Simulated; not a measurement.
Question: The hassium ion Hs5+ is in [Rn] 5f14 6d3. Calculated with a radial shooting solver on a logarithmic mesh with Libxc functionals: scalar-relativistic Kohn-Sham, PBEsol, spin-polarised, spherical densities, finite nucleus; Fermi nuclear charge, rms radius of each element as measured or else 0.836 A^(1/3) + 0.57 fm. Open shells are filled with parallel spins first. One electron is removed from 5f, 6d, 6s, 6p in turn, with full relaxation. Which removal costs least, and what does each cost?

Answer: 6d 64.180 eV; 6p 109.92 eV; 5f 110.79 eV; 6s 170.25 eV. The 6d electron leaves first.

Time and hardware: 5 timed runs behind this took 0.5 to 0.54 s of wall time each (median 0.53 s), on one thread (processor not recorded).
